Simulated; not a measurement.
Reactions of H6NOSbSi, SMILES `N[SiH](O)[SbH2]`.

Computed with an electronic-structure code on PBE0-D4/def2-TZVP structures; ΔE is electronic, products minus reactants. CBS: MP2 limit from def2 TZ/QZ plus the TZ coupled-cluster correction, frozen cores. This one scheme is used for every species. Functionals use def2-TZVPP. def2 core potentials past Kr. For Ge, Sb outer-core shells are correlated without core-valence functions, which leaves a few kJ/mol of doubt a bond. Scalar relativity is left out up to krypton. Each species was taken in one conformer, which may not be the lowest.

```tsv
reaction	ωB97X-V (eV)	r2SCAN-D4 (eV)	PBE0-D4 (eV)	HF/CBS(def2) (eV)
`N[SiH](O)[SbH2]` + `N[SiH2]C(N)[SiH3]` → `N[CH]([SiH3])[SbH2]` + `N[SiH2][SiH](N)O`	0.71	0.73	0.71	0.82
`N[SiH](O)[SbH2]` + `FCS` → `N[SiH](O)F` + `S[CH2][SbH2]`	-1.87	-1.86	-1.77	-2.08
`N[SiH](O)[SbH2]` + `CBC[SiH2]C` → `CB[CH2][SbH2]` + `C[SiH2][SiH](N)O`	0.48	0.49	0.46	0.60
`N[SiH](O)[SbH2]` + `CC(C)CCl` → `N[SiH](O)CCl` + `C[CH](C)[SbH2]`	0.31	0.32	0.36	0.34
`N[SiH](O)[SbH2]` + `C[SiH2]C(C)S` → `C[CH](S)[SbH2]` + `C[SiH2][SiH](N)O`	0.62	0.65	0.63	0.66
`N[SiH](O)[SbH2]` + H₂O → `[SbH3]` + `N[SiH](O)O`	-0.97	-0.95	-0.82	-1.22
`N[SiH](O)[SbH2]` + `B[SiH2]C` → `C[SiH](O)[SbH2]` + `B[SiH2]N`	0.16	0.18	0.17	0.14
`N[SiH](O)[SbH2]` + HCl → `N[SiH](O)Cl` + `[SbH3]`	-0.96	-0.95	-0.86	-1.13
`N[SiH](O)[SbH2]` + `C[SiH](O)S` → `N[SiH](O)S` + `C[SiH](O)[SbH2]`	0.05	0.06	0.05	0.02
`N[SiH](O)[SbH2]` + `[NH2][GeH2][O][SiH](N)F` → `[NH2][GeH2][SiH](N)O` + `N[SiH](F)[O][SbH2]`	0.75	0.78	0.78	0.83
```

(1) Give the CCSD(T)/CBS values in the same order. (Estimate.)

Largest T1 diagnostic: 0.014, for `[SbH3]`.

## Answers

(1) The calculation gave: 0.70, -2.03, 0.44, 0.27, 0.61, -0.89, 0.16, -0.88, 0.04, 0.77 eV.

Wall times of runs on species here (2 to 16 atoms): PBE0-D4/def2-TZVPP single point (28 runs), 0.2 to 8.5 s each on 2 to 4 threads, plus one NVIDIA H100 GPU for 4 of the runs; PBE0-D4/def2-TZVP vibrational analysis (17 runs), 0.8 s to 5 min each on 2 to 4 threads. They ran on various AMD EPYC, Arm Neoverse and Intel Xeon processors (where recorded). Some hosts and some GPUs were shared with other jobs. The program was a development build.
